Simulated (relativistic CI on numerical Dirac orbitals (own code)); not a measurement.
# Inner-shell lines of Mg+

Calculated at this level of theory: Dirac-Coulomb-Breit CI, separate exchange-only KLI orbitals for each configuration, model QED (radiative potential, 1s self-energy scaled to tabulated hydrogen-like ionisation energies), valence Slater integrals scaled by 0.9 (own radial code, finite nucleus).

CI space (outside the closed core 1s2 2p6): 2s2 3s, 2s 3s 3p, 2s 3s 4p, 2s2 3p, 2s 3p 4p, 2s 3p2. Levels of other configurations are missing.

The table holds the strongest lines. The upper levels have an inner-shell vacancy. Auger decay, open to those above the ionisation limit, is not computed, and radiative decays to configurations outside the model are missing too. Absolute energies can be off by a few tenths of a per cent, so close lines can change order. LS names give the leading component, which can be well under half, for lower levels too. Brackets number the levels in order of energy.

```csv
E (eV),Upper,Lower,A (s⁻¹),gA (s⁻¹)
95.03,2s 3s 3p 2P°_1/2 [7],2s2 3s 2S_1/2 [1],2.36e+10,4.72e+10
95.04,2s 3s 3p 2P°_3/2 [8],2s2 3s 2S_1/2 [1],2.35e+10,9.41e+10
96.53,2s 3p2 2P_1/2 [14],2s2 3p 2P°_3/2 [3],1.40e+10,2.80e+10
96.54,2s 3p2 2P_1/2 [14],2s2 3p 2P°_1/2 [2],2.82e+10,5.64e+10
96.54,2s 3p2 2P_3/2 [15],2s2 3p 2P°_3/2 [3],3.48e+10,1.39e+11
96.55,2s 3p2 2P_3/2 [15],2s2 3p 2P°_1/2 [2],7.23e+09,2.89e+10
97.11,2s 3p2 2D_5/2 [16],2s2 3p 2P°_3/2 [3],1.29e+10,7.75e+10
97.11,2s 3p2 2D_3/2 [17],2s2 3p 2P°_3/2 [3],2.35e+09,9.39e+09
97.12,2s 3p2 2D_3/2 [17],2s2 3p 2P°_1/2 [2],1.04e+10,4.18e+10
98.35,2s 3p2 2S_1/2 [23],2s2 3p 2P°_3/2 [3],9.41e+09,1.88e+10
98.36,2s 3p2 2S_1/2 [23],2s2 3p 2P°_1/2 [2],4.58e+09,9.16e+09
102.30,2s 3s 4p 2P°_3/2 [21],2s2 3s 2S_1/2 [1],3.23e+09,1.29e+10
102.30,2s 3s 4p 2P°_1/2 [22],2s2 3s 2S_1/2 [1],3.21e+09,6.43e+09
103.41,2s 3s 4p 2P°_1/2 [24],2s2 3s 2S_1/2 [1],3.80e+08,7.60e+08
103.41,2s 3s 4p 2P°_3/2 [25],2s2 3s 2S_1/2 [1],3.70e+08,1.48e+09
103.42,2s 3p 4p 2P_1/2 [26],2s2 3p 2P°_3/2 [3],5.68e+08,1.14e+09
103.42,2s 3p 4p 2P_3/2 [27],2s2 3p 2P°_3/2 [3],1.45e+09,5.78e+09
103.43,2s 3p 4p 2P_1/2 [26],2s2 3p 2P°_1/2 [2],1.23e+09,2.46e+09
103.44,2s 3p 4p 2P_3/2 [27],2s2 3p 2P°_1/2 [2],3.29e+08,1.32e+09
103.79,2s 3p 4p 4P_3/2 [34],2s2 3p 2P°_3/2 [3],6.04e+07,2.42e+08
103.79,2s 3p 4p 2D_3/2 [35],2s2 3p 2P°_3/2 [3],4.55e+08,1.82e+09
103.80,2s 3p 4p 4P_3/2 [34],2s2 3p 2P°_1/2 [2],3.83e+08,1.53e+09
103.80,2s 3p 4p 2D_3/2 [35],2s2 3p 2P°_1/2 [2],2.19e+09,8.78e+09
103.81,2s 3p 4p 2D_5/2 [37],2s2 3p 2P°_3/2 [3],3.05e+09,1.83e+10
104.06,2s 3p 4p 2S_1/2 [38],2s2 3p 2P°_3/2 [3],2.02e+09,4.04e+09
104.07,2s 3p 4p 2S_1/2 [38],2s2 3p 2P°_1/2 [2],1.22e+09,2.44e+09
104.16,2s 3p 4p 2P_1/2 [39],2s2 3p 2P°_3/2 [3],1.53e+09,3.05e+09
104.17,2s 3p 4p 2P_3/2 [40],2s2 3p 2P°_3/2 [3],3.44e+09,1.38e+10
104.17,2s 3p 4p 2P_1/2 [39],2s2 3p 2P°_1/2 [2],2.59e+09,5.19e+09
104.18,2s 3p 4p 2P_3/2 [40],2s2 3p 2P°_1/2 [2],6.99e+08,2.80e+09
104.32,2s 3p 4p 2D_5/2 [41],2s2 3p 2P°_3/2 [3],9.28e+08,5.57e+09
104.32,2s 3p 4p 2D_3/2 [42],2s2 3p 2P°_3/2 [3],1.89e+08,7.55e+08
104.33,2s 3p 4p 2D_3/2 [42],2s2 3p 2P°_1/2 [2],7.03e+08,2.81e+09
104.93,2s 3p 4p 2S_1/2 [43],2s2 3p 2P°_3/2 [3],1.68e+09,3.35e+09
104.94,2s 3p 4p 2S_1/2 [43],2s2 3p 2P°_1/2 [2],8.17e+08,1.63e+09
```

The run behind this took 0.11 s on one thread (processor not recorded).
